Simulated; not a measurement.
Spin polarisation of the 5f7 shell in Cm3+. Start: [Rn] 5f(up 3.5, down 3.5); electrons of 5f are moved from spin down to spin up, other shells keep equal spins. Method: scalar-relativistic Kohn-Sham, BLYP, spin-polarised, spherical densities, finite nucleus; Fermi nuclear charge, rms radius of each element as measured or else 0.836 A^(1/3) + 0.57 fm; computed with a radial shooting solver on a logarithmic mesh with Libxc functionals.

moment (Bohr magnetons)  E - E(0) (eV)  e(5f up) (eV)  e(5f down) (eV)  6p down minus up (eV)  6s down minus up (eV)
0                                0.000        -30.504          -30.504                  0.000                 0.000
1                               -0.144        -30.781          -30.206                  0.391                  0.535
2                               -0.574        -31.036          -29.888                  0.782                  1.069
3                               -1.292        -31.269          -29.550                  1.171                  1.602
4                               -2.293        -31.480          -29.193                  1.558                  2.131
5                               -3.578        -31.667          -28.817                  1.942                  2.656
6                               -5.142        -31.829          -28.423                  2.323                  3.176
7                               -6.984        -31.967          -28.009                  2.700                  3.691

At moment 7 the spin-polarisation energy is -6.984 eV and the 5f exchange splitting 3.957 eV, that is 0.565 eV per Bohr magneton; E = -I m^2/4 would give I = 0.570 eV.

Cost: 8 timed runs behind this took 0.45 to 0.46 s of wall time each (median 0.46 s), on one thread (processor not recorded).
